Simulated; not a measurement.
A set of 12 reactions (ligand exchange), with CCSD(T)/CBS values in kJ/mol:

| reaction | ΔE |
| --- | --- |
| `[SiH3]CSSS` + `[BH2][AlH][OH]` → `[BH2][AlH][O][SiH3]` + `CSSS` | -113.5 |
| `C=C(F)[SiH2]O` + `PS` → `O[SiH2]PS` + `C=CF` | -26.3 |
| `CC[O][SnH3]` + `C#CN` → `C#C[NH][SnH3]` + `CCO` | 10.5 |
| `C=[CH][SnH2][CH3]` + `N=CO` → `[CH3][SnH2][O]C=N` + `C=C` | -39.5 |
| `O=C[SiH](O)O` + `C[SiH](O)O` → `C[SiH](O)O[SiH](O)O` + `C=O` | -156.1 |
| `BNCOC` + CH₃OH → `BOC` + `COCN` | -5.4 |
| `CCN[SiH3]` + `O[Si]S` → `[SiH3]O[Si]S` + `CCN` | -55.3 |
| `[SiH3]B1C[SiH]1[SiH3]` + `CB(O)S` → `CB(S)O[SiH3]` + `[SiH3][SiH]1BC1` | -80.6 |
| `C[SiH2]OB(N)F` + `[OH][GeH3]` → `C[SiH2][O][GeH3]` + `NB(O)F` | -4.2 |
| `C[NH][Ga]([Cl])[Cl]` + CH₃OH → `C[O][Ga]([Cl])[Cl]` + CH₃NH₂ | -1.9 |
| `[F][AlH][PH2]` + `C[SeH]` → `C[Se][AlH][F]` + PH₃ | -70.6 |
| `CO[SiH2][SiH3]` + `CO[SiH](N)O` → `CO[SiH](N)O[SiH3]` + `CO[SiH3]` | -109.6 |

Program: an electronic-structure code. Geometries: PBE0-D4/def2-TZVP. ΔE: electronic, gas phase. CBS: MP2 limit from def2 TZ/QZ plus the TZ coupled-cluster correction, frozen cores. This one scheme is used for every species. DFT in def2-TZVPP. B3LYP here is the variant with VWN-RPA as its local correlation; programs differ in this. Elements past krypton have def2 core potentials. For Ga, Ge, Se, Sn outer-core shells are correlated without core-valence functions, which leaves a few kJ/mol of doubt a bond. Scalar relativity is left out up to krypton. One conformer a species, not always the lowest.

Task: Give the mean, mean absolute and largest difference (level minus CCSD(T)/CBS, kJ/mol) for: B3LYP-D4, ωB97M-V, B2PLYP, PBE0, HF/def2-TZVPP, MP2/def2-TZVPP, SCS-MP2/def2-TZVPP, CCSD/def2-TZVPP, CCSD(T)/def2-TZVPP, HF/def2-QZVPP, MP2/def2-QZVPP, HF/CBS(def2), MP2/CBS(def2), CCSD/CBS(def2). (Best estimate.)

Result: the program gave:
```json
{"level": "B3LYP-D4", "mean": "-1.2", "mean absolute": "1.8", "largest": "-4.8"}
{"level": "ωB97M-V", "mean": "0.3", "mean absolute": "2.0", "largest": "-3.6"}
{"level": "B2PLYP", "mean": "-1.7", "mean absolute": "3.0", "largest": "-8.6"}
{"level": "PBE0", "mean": "5.0", "mean absolute": "6.7", "largest": "20.0"}
{"level": "HF/def2-TZVPP", "mean": "-10.2", "mean absolute": "12.2", "largest": "-35.0"}
{"level": "MP2/def2-TZVPP", "mean": "-1.6", "mean absolute": "2.7", "largest": "-7.8"}
{"level": "SCS-MP2/def2-TZVPP", "mean": "-3.2", "mean absolute": "4.4", "largest": "-12.4"}
{"level": "CCSD/def2-TZVPP", "mean": "-1.3", "mean absolute": "3.1", "largest": "-6.8"}
{"level": "CCSD(T)/def2-TZVPP", "mean": "-0.2", "mean absolute": "1.9", "largest": "-4.1"}
{"level": "HF/def2-QZVPP", "mean": "-11.1", "mean absolute": "13.1", "largest": "-36.9"}
{"level": "MP2/def2-QZVPP", "mean": "-1.8", "mean absolute": "2.4", "largest": "-8.7"}
{"level": "HF/CBS(def2)", "mean": "-11.3", "mean absolute": "13.3", "largest": "-37.2"}
{"level": "MP2/CBS(def2)", "mean": "-1.4", "mean absolute": "2.4", "largest": "-7.8"}
{"level": "CCSD/CBS(def2)", "mean": "-1.1", "mean absolute": "1.7", "largest": "-5.2"}
```

The largest T1 diagnostic in the set is 0.015, for `C=O` (customary mark 0.02).

CCSD(T)/CBS is a level of theory with its own doubt, and the functionals carry their triple-zeta basis error, so these figures describe this set and don't rank the functionals.

Wall times of runs on species here (4 to 15 atoms): PBE0-D4/def2-TZVPP single point (47 runs), 0.35 to 10 s each on 2 to 4 threads, plus one NVIDIA H100 GPU for 3 of the runs; B97M-V/def2-TZVPP single point (38 runs), 1.1 to 21 s each on 2 to 4 threads; wB97M-V/def2-TZVPP single point (47 runs), 1.2 to 24 s each on 2 to 4 threads, plus one NVIDIA H100 GPU for 3 of the runs; PBE0-D4/def2-TZVP relaxation (47 runs), 2.2 s to 1.9 min each on 2 to 4 threads, plus one NVIDIA H100 GPU for 3 of the runs; CCSD(T)/def2-TZVPP single point (47 runs), 1 s to 13 min each on 2 to 4 threads, plus one NVIDIA H100 GPU for 5 of the runs; PBE0-D4/def2-TZVP vibrational analysis (38 runs), 4 s to 5 min each on 2 to 4 threads. They ran on various AMD EPYC, Arm Neoverse and Intel Xeon processors (where recorded). Some hosts and some GPUs were shared, so the times are rough. The program was a development build.
